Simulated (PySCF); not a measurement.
H$_{2}$Cd, singlet, geometry from GFN2-xTB (such geometries of metal compounds can be far from the true shape) (core potentials on Cd).

The PySCF input:
```python
from pyscf import gto, scf, dft
from pyscf.prop import polarizability

mol = gto.M(
    atom='''
Cd    0.00000000    0.00000000    0.00000000
H     0.00000000    0.00000000    1.65641695
H    -0.00000000   -0.00000000   -1.65641695
''',
    basis='def2-svpd',
    ecp={'Cd': 'def2-svpd'},
    verbose=4,
)

mf = dft.RKS(mol)
mf.xc = 'camb3lyp'
mf.kernel()
alpha = mf.Polarizability().polarizability()[2, 2]
print('alpha_zz =', alpha)
```

Q: Estimate the Mulliken (on the basis functions themselves) charges in atom order that CAMB3LYP/def2-SVPD, polarisability (PySCF) returns for this input.

A: Cd1 0.21, H2 -0.10, H3 -0.10

Q: What is the computed HOMO energy (CAMB3LYP/def2-SVPD, polarisability)?

A: -9.17 eV

Q: Give the polarisability along z at the level CAMB3LYP/def2-SVPD, polarisability.

A: 41.3 bohr³
